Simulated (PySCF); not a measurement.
The PySCF input:
```python
from pyscf import gto, scf, cc

mol = gto.Mole()
mol.atom = '''
    O     0.26454729    1.29773969    0.28038356
    C    -0.00493724    0.12821280    0.02873673
    N     0.98714613   -0.78717018   -0.20832170
    C    -1.33891368   -0.38189073   -0.04047884
    H     0.79601498   -1.74930651   -0.41636310
    H    -1.54281494   -1.41283947   -0.26342944
    H    -2.15856718    0.28838609    0.13621077
    H     1.94207144   -0.47589881   -0.17078220
'''
mol.basis = '3-21g'
mol.spin = 1
mol.verbose = 5
mol.build()

mf = scf.UHF(mol)
mf.kernel()

mycc = cc.CCSD(mf)
mycc.direct = True
mycc.kernel()
et = mycc.ccsd_t()
print('E(CCSD(T)) = %.10f' % (mycc.e_tot + et))
```

What MP2 correlation energy does CCSD(T)/3-21G run with PySCF give?

-0.3778 Eh

What total energy does CCSD(T)/3-21G give?

-206.6117 Eh

These values belong to the state on which the SCF converged, which isn't shown to be the lowest.

Roughly what does it cost on one core?

around 29 core-seconds (rough).
